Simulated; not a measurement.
Values are calculated unless marked as measured or tabulated.
All-electron atom: Es58+ in [Kr] 4d5 (the NIST ground configuration). Code: a radial shooting solver on a logarithmic mesh with Libxc functionals. Model: Dirac Kohn-Sham, exchange-only PBE, spin-unpolarised, spherical densities, finite nucleus; open shells fill j = l - 1/2 first; Fermi nuclear charge, rms radius 5.85 fm (estimated from 0.836 A^(1/3) + 0.57 fm).

Unscreened Slater integrals over Kohn-Sham orbitals (eV). Large and small components are both included.

integral,value
"F0(4d5/2,4d5/2)",86.623
"F2(4d5/2,4d5/2)",43.824
"F4(4d5/2,4d5/2)",29.879
"F0(4d5/2,4d3/2)",87.799
"F2(4d5/2,4d3/2)",44.255
"G2(4d5/2,4d3/2)",43.761
"G4(4d5/2,4d3/2)",29.858
"F0(4d5/2,4p3/2)",85.572
"F2(4d5/2,4p3/2)",43.301
"G1(4d5/2,4p3/2)",52.849
"G3(4d5/2,4p3/2)",34.108
"F0(4d5/2,4p1/2)",90.046
"G3(4d5/2,4p1/2)",35.827
"F0(4d3/2,4d3/2)",89.052
"F2(4d3/2,4d3/2)",44.823
"F0(4d3/2,4p3/2)",86.684
"F2(4d3/2,4p3/2)",43.570
"G1(4d3/2,4p3/2)",52.004
"G3(4d3/2,4p3/2)",33.728
"F0(4d3/2,4p1/2)",91.427
"G1(4d3/2,4p1/2)",58.214
"F0(4p3/2,4p3/2)",84.875
"F2(4p3/2,4p3/2)",43.655
"F0(4p3/2,4p1/2)",89.075
"G2(4p3/2,4p1/2)",42.218
"F0(4p1/2,4p1/2)",94.397

The run behind this needed 0.11 s (wall time) on one thread (processor not recorded).
